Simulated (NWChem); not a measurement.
Molecule: BPH6; SMILES of its parts B.P

```xyz
8

B      0.0000     0.0000    -1.3637
H      0.7627     0.9071    -1.6541
H      0.4043    -1.1141    -1.6541
H     -1.1670     0.2069    -1.6541
P      0.0000     0.0000     0.5579
H      1.2305    -0.2182     1.2255
H     -0.8042    -0.9566     1.2255
H     -0.4263     1.1748     1.2255
```
Atoms are numbered in this order, from 1.

Level: PBE0/def2-SVP (NWChem), optimised geometry, unscaled harmonic frequencies. 

```
frequency (cm⁻¹)  IR intensity (km/mol)
----------------  ---------------------
245                                 0.0
372                                 0.1
372                                 0.1
570                                 6.8
825                                 2.5
825                                 2.5
1008                              179.5
1077                                0.8
1109                                0.2
1109                                0.2
1131                                7.4
1131                                7.4
2454                               36.9
2476                               38.9
2491                                8.9
2491                                8.9
2559                              111.6
2559                              111.6
```

```yaml
zero_point_energy: 35.4 kcal/mol
thermal correction to the enthalpy at 298.15 K (with zero-point energy): 38.8 kcal/mol
heat capacity Cv: 14.8 cal/(mol K)
entropy at 298.15 K and 1 atm (symmetry number 3): 61.9 cal/(mol K)
dipole_moment: 4.32 D
```

Rigid rotor and harmonic oscillator.
